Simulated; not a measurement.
Rn11+, 75 electrons, occupied as [Xe] 4f14 5d7.

All-electron calculation, scalar-relativistic Kohn-Sham, Wu-Cohen GGA, spin-unpolarised, spherical densities, point nucleus. Program: a radial shooting solver on a logarithmic mesh with Libxc functionals.

Energy parts (hartree):
part                       energy
total                 -23520.4605
kinetic                26998.5071
electron-nucleus      -58542.8130
Hartree                 8435.5030
exchange-correlation    -411.6575

Orbitals (lengths in bohr, moments of r in powers of bohr):
orbital  occ.  eigenvalue (hartree)  <1/r>
1s          2             -3631.867  109.5
2s          2             -666.8041  25.74
2p          6             -566.2467  22.18
3s          2             -168.5170  9.526
3p          6             -140.0947  8.507
3d         10             -112.9218  7.950
4s          2             -45.15159  4.129
4p          6             -35.84120  3.683
4d         10             -25.63255  3.323
4f         14             -14.50445  2.962
5s          2             -13.74601  1.823
5p          6             -10.93674  1.593
5d          7              -7.73940  1.331

The highest occupied level is 5d at -210.60 eV. For comparison, the ionisation energy in NIST's Atomic Spectra Database is 218 eV (theoretical). In exact Kohn-Sham theory the highest level is minus the ionisation energy, but local and semilocal functionals leave it too shallow, through self-interaction and a potential that decays too fast; potentials with the right tail come closer. The density falls to 0.001 e/bohr^3 at r = 2.26 bohr. Summed over all electrons, <r^2> = 20.09 bohr^2, which gives a Langevin (diamagnetic) susceptibility term of -15.9 x 10^-6 cm^3/mol.

Beside tabulated values, note that spin-unpolarised runs miss the spin-polarisation part of the exchange energy of open shells, and scalar-relativistic runs lack spin-orbit coupling.

The run behind this took 0.17 s of wall time on one thread (processor not recorded).
